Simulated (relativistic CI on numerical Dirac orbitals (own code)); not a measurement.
# Md83+: q coefficients and field-shift factors

Method of calculation: Dirac-Coulomb-Breit CI, KLI orbitals optimised for each configuration, derivatives by finite differences, unscaled Slater integrals, QED left out (own radial code, finite nucleus).

Configurations in the expansion (outside the closed core [Ne]): 3s²3p⁶, 3s²3p⁵3d, 3s3p⁶3d, 3p⁶3d², 3p⁵3d³. Double excitations out of closed p, d and f shells are left out; levels of such configurations are missing from the list, as are those of other unlisted configurations, and high levels can miss mixing partners.

With x = (α/α₀)² − 1 an excitation energy changes as ω = ω₀ + qx; K = 2q/ω₀ is the relative enhancement. Terms are leading LS components, so labels can repeat. The field-shift factor is F = δν/δ⟨r²⟩ for the transition from the lowest level.

Lowest level 3s²3p⁶ ¹S0.

| Level | ω₀ (cm⁻¹) | q (cm⁻¹) | K | F (GHz/fm²) |
| --- | --- | --- | --- | --- |
| 3s²3p⁵3d ³P°0 | 2915685 | 339000 | 0.233 | 252 |
| 3s²3p⁵3d ³P°1 | 3067744 | 347700 | 0.227 | 258 |
| 3s²3p⁵3d ³F°3 | 3082362 | 313900 | 0.204 | 255 |
| 3s²3p⁵3d ³D°2 | 3141394 | 332000 | 0.211 | 257 |
| 3s²3p⁵3d ³F°4 | 5650842 | 3.082e+06 | 1.09 | 594 |
| 3s²3p⁵3d ¹D°2 | 5724556 | 3.101e+06 | 1.08 | 594 |
| 3s²3p⁵3d ³D°3 | 5854516 | 3.103e+06 | 1.06 | 600 |
| 3s²3p⁵3d ¹P°1 | 6208172 | 3.137e+06 | 1.01 | 584 |
| 3s²3p⁵3d ³F°2 | 16312504 | 2.07e+07 | 2.54 | -17200 |
| 3s²3p⁵3d ³D°1 | 16774494 | 2.083e+07 | 2.48 | -17300 |
| 3s²3p⁵3d ³P°2 | 18997474 | 2.352e+07 | 2.48 | -16900 |
| 3s²3p⁵3d ³F°3 | 19055439 | 2.351e+07 | 2.47 | -16900 |
| 3s3p⁶3d ³D1 | 19401362 | 2.177e+07 | 2.24 | -115000 |

At this charge energies of transitions that change n are usually good to better than 1 %, and those within a shell (Δn = 0) to a few per cent.
